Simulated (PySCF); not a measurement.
Electron correlation in Rn (radon, neutral)

[Xe] 4f14 5d10 6s2 6p5 6d1, one real determinant (an excited configuration). Computed with PySCF 2.14 in aug-cc-pV5Z-PP with ECP60MDF, with a scalar-relativistic core potential. Frozen: 5s2 5p6 5d10; 8 electrons correlated.

MP2 pair energies summed by pair of shells (mhartree):

| pair | energy | share (%) |
| --- | --- | --- |
| 6p-6p | -73.10 | 52.7 |
| 6s-6p | -40.51 | 29.2 |
| 6p-6d | -15.37 | 11.1 |
| 6s-6s | -6.99 | 5.0 |
| 6s-6d | -2.71 | 2.0 |

Total MP2 correlation energy: -138.68 mhartree.

Same-spin part -32.20 and opposite-spin part -106.48 mhartree; SCS-MP2 scales them by 1/3 and 6/5 to -138.51 mhartree.

The reference is one real determinant that mixes LS terms of this configuration.
